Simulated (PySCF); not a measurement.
Compound: (MeGaNMe)3 ring, C6H18Ga3N3.
Structure used (PBE0-D3(BJ)/def2-SVP), in Å, numbered top down from 1:
```xyz
30
C6H18Ga3N3 angstrom
Ga     0.0508    0.8915    1.6518
C      0.1980    1.8329    3.3717
N      0.5699   -0.8671    1.4850
C      1.0541   -1.5717    2.6628
Ga     0.5173   -1.7851   -0.1129
C      1.1369   -3.6439   -0.2664
N     -0.1104   -0.8678   -1.5804
C     -0.1875   -1.5674   -2.8534
Ga    -0.6461    0.8940   -1.5136
C     -1.2326    1.8368   -3.1355
N     -0.5577    1.7294    0.1268
C     -1.0024    3.1119    0.2179
H     -0.0995    1.1807    4.2064
H      1.2410    2.1418    3.5459
H     -0.4311    2.7341    3.3957
H      0.3577   -2.3583    3.0116
H      1.2014   -0.8899    3.5180
H      2.0284   -2.0660    2.4940
H      0.3844   -4.2675   -0.7727
H      2.0624   -3.6923   -0.8622
H      1.3430   -4.0806    0.7214
H      0.5168   -2.4165   -2.9048
H      0.0585   -0.9134   -3.7093
H     -1.1926   -1.9853   -3.0583
H     -1.7929    1.1632   -3.8007
H     -1.8703    2.6988   -2.8920
H     -0.3598    2.2092   -3.6955
H     -2.0979    3.2077    0.3495
H     -0.5397    3.6427    1.0683
H     -0.7436    3.6972   -0.6826
```

Method used: PySCF 2.14.0, PBE0-D3(BJ)/def2-SVP geometry optimisation, gas phase.

Q: Which atoms are bound to Ga1, and at what distances?

A: 3 atoms: N3 1.841 Å, N11 1.843 Å, C2 1.966 Å. The nearest atom not counted as bound is H14, at 2.56 Å.

Q: List the angles at Ga1.

A: 
```tsv
angle	degrees	distance of the outer atoms (Å)
C2–Ga1–N11	122.1	3.33
C2–Ga1–N3	121.0	3.31
N3–Ga1–N11	116.9	3.14
```

Q: What is the shape at Ga1?

A: Planar: angles 122.1°, 121.0° and 116.9°, sum 360.0°, 0.02 Å off the plane of its three neighbours.

Q: What are the other bond lengths?

A: N3–C4, N7–C8, N11–C12 1.455 Å. (A selection.)

Q: Give some angles away from the centre.

A: Ga1–N3–C4 118.9°, Ga1–N3–Ga5 123.1°, C4–N3–Ga5 118.0°.

Charge 0, singlet. Whether it is a minimum is left open (no frequencies).

Hardware: 2 threads, Intel Xeon Platinum 8175M at 2.50 GHz (x86_64) (shared host). Cost: 12 min wall, 25 min CPU, 3.6 GiB resident at most. These figures are those of the optimisation.

One conformer stands for the species.
